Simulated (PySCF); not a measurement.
C2H5S, charge -1, singlet, at a GFN2-xTB geometry (a state made from the parent by changing its charge); DF-CAMB3LYP/pc-2 run with PySCF.

Input for PySCF:
```python
from pyscf import gto, scf, dft

mol = gto.Mole()
mol.atom = '''
    C     1.59175852   -0.33092194   -0.07812365
    C     0.13021067   -0.75030706   -0.18933313
    S    -1.00340501    0.61508425    0.15206595
    H     1.79244273    0.04138321    0.92609606
    H     2.26834040   -1.16806554   -0.28750570
    H     1.79843788    0.47374863   -0.78319911
    H    -0.07129843   -1.56835066    0.51930886
    H    -0.06525758   -1.13268971   -1.20301473
'''
mol.basis = 'pc-2'
mol.charge = -1
mol.verbose = 4
mol.build()

mf = dft.RKS(mol)
mf.xc = 'camb3lyp'
mf = mf.density_fit(auxbasis='def2-universal-jkfit')
mf.kernel()
```

What the program printed (banner, timings and long lists left out):

```
PySCF version 2.14.0

[INPUT] verbose = 4
[INPUT] num. atoms = 8
[INPUT] num. electrons = 34
[INPUT] charge = -1
[INPUT] spin (= nelec alpha-beta = 2S) = 0
[INPUT] symmetry False subgroup None
[INPUT] Mole.unit = angstrom
[INPUT] Symbol           X                Y                Z      unit          X                Y                Z       unit  Magmom
[INPUT]  1 C      1.591758520000  -0.330921940000  -0.078123650000 AA    3.007987659243  -0.625351835210  -0.147632302351 Bohr   0.0
[INPUT]  2 C      0.130210670000  -0.750307060000  -0.189333130000 AA    0.246062504796  -1.417874852728  -0.357787762007 Bohr   0.0
[INPUT]  3 S     -1.003405010000   0.615084250000   0.152065950000 AA   -1.896160660916   1.162340776034   0.287362998372 Bohr   0.0
[INPUT]  4 H      1.792442730000   0.041383210000   0.926096060000 AA    3.387225853668   0.078202933055   1.750067918439 Bohr   0.0
[INPUT]  5 H      2.268340400000  -1.168065540000  -0.287505700000 AA    4.286542113286  -2.207323966142  -0.543307032251 Bohr   0.0
[INPUT]  6 H      1.798437880000   0.473748630000  -0.783199110000 AA    3.398555045243   0.895255162588  -1.480031818903 Bohr   0.0
[INPUT]  7 H     -0.071298430000  -1.568350660000   0.519308860000 AA   -0.134734505811  -2.963753214681   0.981351519460 Bohr   0.0
[INPUT]  8 H     -0.065257580000  -1.132689710000  -1.203014730000 AA   -0.123318953752  -2.140473336013  -2.273368363518 Bohr   0.0

nuclear repulsion = 98.1915928783589
number of shells = 27
number of NR pGTOs = 235
number of NR cGTOs = 164
basis = pc-2
ecp = {}

******** <class 'pyscf.df.df_jk.DFRKS'> ********
method = DFRKS
initial guess = minao
damping factor = 0
level_shift factor = 0
DIIS = <class 'pyscf.scf.diis.CDIIS'>
diis_start_cycle = 1
diis_space = 8
diis_damp = 0
SCF conv_tol = 1e-09
SCF conv_tol_grad = None
SCF max_cycles = 50
direct_scf = False
XC library pyscf.dft.libxc version 7.1.2
    S. Lehtola, C. Steigemann, M. J. T. Oliveira, and M. A. L. Marques,  SoftwareX 7, 1–5 (2018)
XC functionals = camb3lyp
    T. Yanai, D. P. Tew, and N. C. Handy,  Chem. Phys. Lett. 393, 51 (2004)
radial grids:
    Treutler-Ahlrichs [JCP 102, 346 (1995); DOI:10.1063/1.469408] (M4) radial grids

becke partition: Becke, JCP 88, 2547 (1988); DOI:10.1063/1.454033
pruning grids: <function nwchem_prune>
grids dens level: 3
symmetrized grids: False
atomic radii adjust function: <function treutler_atomic_radii_adjust>
small_rho_cutoff = 0
Set gradient conv threshold to 3.16228e-05
Initial guess from minao.
tot grids = 96160
******** <class 'pyscf.df.df.DF'> ********
auxbasis = def2-universal-jkfit
Create RSH-DF object <pyscf.df.df.DF object> for omega=0.33
******** <class 'pyscf.df.df.DF'> ********
auxbasis = auxmol.basis = def2-universal-jkfit
init E= -477.42916058658
  HOMO = -0.275140457610317  LUMO = 0.0100798218875582  gap/eV = 7.76124
cycle= 1 E= -477.371591469609  delta_E= 0.0576  |g|= 0.452  |ddm|= 1.93
  HOMO = 0.085282611672822  LUMO = 0.199365146724364  gap/eV = 3.10434
cycle= 2 E= -477.395624838594  delta_E= -0.024  |g|= 0.445  |ddm|= 1.89
  HOMO = -0.0237018611079223  LUMO = 0.202037490475657  gap/eV = 6.14268
cycle= 3 E= -477.452938773691  delta_E= -0.0573  |g|= 0.0261  |ddm|= 0.964
  HOMO = -0.0308402192676014  LUMO = 0.202722982892766  gap/eV = 6.35558
cycle= 4 E= -477.453117718509  delta_E= -0.000179  |g|= 0.011  |ddm|= 0.0657
  HOMO = -0.0326121861910975  LUMO = 0.203250461745249  gap/eV = 6.41815
cycle= 5 E= -477.453150959135  delta_E= -3.32e-05  |g|= 0.00397  |ddm|= 0.023
  HOMO = -0.0322412036112529  LUMO = 0.203064403912091  gap/eV = 6.40299
cycle= 6 E= -477.453156037426  delta_E= -5.08e-06  |g|= 0.00113  |ddm|= 0.00799
  HOMO = -0.0322048686160732  LUMO = 0.203117283918381  gap/eV = 6.40344
cycle= 7 E= -477.453156518038  delta_E= -4.81e-07  |g|= 0.000275  |ddm|= 0.00362
  HOMO = -0.0321796561089603  LUMO = 0.203114144337523  gap/eV = 6.40267
cycle= 8 E= -477.453156559158  delta_E= -4.11e-08  |g|= 0.000174  |ddm|= 0.00136
  HOMO = -0.0321665051967487  LUMO = 0.203118515383331  gap/eV = 6.40243
cycle= 9 E= -477.453156568754  delta_E= -9.6e-09  |g|= 2.08e-05  |ddm|= 0.000473
  HOMO = -0.0321653645303131  LUMO = 0.203118218306372  gap/eV = 6.40239
cycle= 10 E= -477.453156569089  delta_E= -3.35e-10  |g|= 4.45e-06  |ddm|= 0.000123
  HOMO = -0.0321653910708759  LUMO = 0.203118501618739  gap/eV = 6.40240
Extra cycle  E= -477.453156569106  delta_E= -1.69e-11  |g|= 2.13e-06  |ddm|= 3.2e-05
converged SCF energy = -477.453156569106
```
